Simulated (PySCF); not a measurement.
SMILES C[Se]C(C)=C=CF, C5H7FSe

Molfile (atoms numbered from 1):
```
C5H7FSe
     RDKit          3D

 14 13  0  0  0  0  0  0  0  0999 V2000
    2.2734    0.2379    0.2916 C   0  0  0  0  0  0  0  0  0  0  0  0
    1.3134   -1.3631   -0.2103 Se  0  0  0  0  0  2  0  0  0  0  0  0
   -0.4586   -0.6446   -0.2037 C   0  0  0  0  0  0  0  0  0  0  0  0
   -1.5078   -1.6301   -0.6299 C   0  0  0  0  0  0  0  0  0  0  0  0
   -0.6988    0.6009    0.1330 C   0  0  0  0  0  0  0  0  0  0  0  0
   -0.9289    1.8318    0.5120 C   0  0  0  0  0  0  0  0  0  0  0  0
   -0.9282    2.8766   -0.3273 F   0  0  0  0  0  0  0  0  0  0  0  0
    1.9671    0.5674    1.2929 H   0  0  0  0  0  0  0  0  0  0  0  0
    2.0831    1.0346   -0.4401 H   0  0  0  0  0  0  0  0  0  0  0  0
    3.3405   -0.0218    0.2945 H   0  0  0  0  0  0  0  0  0  0  0  0
   -1.3509   -1.9275   -1.6789 H   0  0  0  0  0  0  0  0  0  0  0  0
   -2.5111   -1.1947   -0.5342 H   0  0  0  0  0  0  0  0  0  0  0  0
   -1.4564   -2.5426   -0.0151 H   0  0  0  0  0  0  0  0  0  0  0  0
   -1.1495    2.1325    1.5424 H   0  0  0  0  0  0  0  0  0  0  0  0
  1  2  1  0
  2  3  1  0
  3  4  1  0
  3  5  2  0
  5  6  2  0
  6  7  1  0
  1  8  1  0
  1  9  1  0
  1 10  1  0
  4 11  1  0
  4 12  1  0
  4 13  1  0
  6 14  1  0
M  END
```

Theory: quadratic response CAM-B3LYP/aug-cc-pVDZ first hyperpolarisability, Taylor convention, gas phase (PySCF). Geometry: PBE0-D3(BJ)/def2-SVP.

The calculation is non-relativistic, which matters for the atoms heavier than Zn.

Problem. What is the first hyperpolarisability, and how does it disperse?

Solution. In au, Taylor convention; the vector part is βᵢ = ⅓ Σⱼ (βᵢⱼⱼ + βⱼᵢⱼ + βⱼⱼᵢ); β∥ is 3/5 of the vector part along the dipole, the dipole points from − to +:
| process | λ (nm) | β vector norm | β∥ | β HRS | depolarisation ratio |
| --- | --- | --- | --- | --- | --- |
| static β(0;0,0) | ∞ | 239.9 | -98.5 | 105.4 | 4.19 |
| second harmonic β(−2ω;ω,ω) | 1907 | 246.3 | -99.9 | 110.2 | 3.99 |
| Pockels β(−ω;ω,0) | 1907 | 242.0 | -99.0 | – | – |
| second harmonic β(−2ω;ω,ω) | 1064 | 260.5 | -102.0 | 123.2 | 3.53 |
| Pockels β(−ω;ω,0) | 1064 | 246.7 | -100.0 | – | – |

Problem. Which lowest excitations, dipole and polarisabilities go with it?

Solution. S1 4.47 eV (f = 0.000); S2 5.19 eV (f = 0.011); S3 5.25 eV (f = 0.125); dipole 1.28 D; isotropic α 96.3 au static, 96.7 au at 1907 nm, 97.6 au at 1064 nm, 97.9 au at 953.5 nm, 101.9 au at 532 nm.

Cost: the PySCF run behind this (14 atoms in its input) needed 61 s of wall time on one thread of Arm Neoverse V1, with a peak memory of 1.2 GiB. The host was shared, so the time is rough.
